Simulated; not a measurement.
Reaction (formal exchange of groups at a Ge–C bond): `FC(F)=[CH][GeH3]` + `F/C=C/Br` → `[GeH3]/[CH]=C\Br` + `FC=C(F)F`

Computed with an electronic-structure code on PBE0-D4/def2-TZVP structures; ΔE is electronic, products minus reactants. CBS: MP2 limit from def2 TZ/QZ plus the TZ coupled-cluster correction, frozen cores. Double bonds are as drawn, so ΔE can hold a change between cis and trans. Functionals use def2-TZVPP. For Br, Ge outer-core shells are correlated without core-valence functions, which leaves a few kJ/mol of doubt a bond. Scalar relativity is left out up to krypton.

Question: Is it downhill or uphill in electronic energy at CCSD(T)/CBS, and by how much? (Best estimate.)

Answer: The calculation gave: Uphill: ΔE = +0.32 eV.

Question: What do these levels give: ωB97X-V, PBE, r2SCAN, PBE0, MP2/def2-TZVPP, SCS-MP2/def2-TZVPP, CCSD/def2-TZVPP, CCSD(T)/def2-TZVPP, HF/def2-QZVPP, HF/CBS(def2), MP2/CBS(def2), CCSD/CBS(def2)? (Estimate.)

Answer: The calculation gave: ωB97X-V 0.38, PBE 0.36, r2SCAN 0.38, PBE0 0.37, MP2/def2-TZVPP 0.36, SCS-MP2/def2-TZVPP 0.36, CCSD/def2-TZVPP 0.36, CCSD(T)/def2-TZVPP 0.35, HF/def2-QZVPP 0.42, HF/CBS(def2) 0.42, MP2/CBS(def2) 0.34, CCSD/CBS(def2) 0.33 eV.

Largest T1 diagnostic among the species: 0.013.

In def2-TZVPP, CCSD(T) changes the Hartree–Fock value by −0.07 eV (the triples alone add −0.01 eV) and MP2 changes it by −0.06 eV. The D4 term adds −0.04 eV with B3LYP and −0.02 eV with PBE0; it sums over pairs of atoms, weighted by their polarisabilities, and B3LYP, whose exchange is more repulsive, gets the larger term.

B3LYP here is the variant with VWN-RPA as its local correlation; programs differ in this.

Wall-clock times of runs on species here (6 to 9 atoms): PBE0-D4/def2-TZVPP single point (4 runs), 1.4 to 4.7 s each; MP2/def2-QZVPP single point (4 runs), 7.5 to 37 s each; PBE0-D4/def2-TZVP relaxation (4 runs), 12 to 32 s each; CCSD(T)/def2-TZVPP single point (4 runs), 37 s to 5 min each. They ran on 2 to 4 threads of various Arm Neoverse processors (where recorded). Some hosts were shared, and the program was a development build.
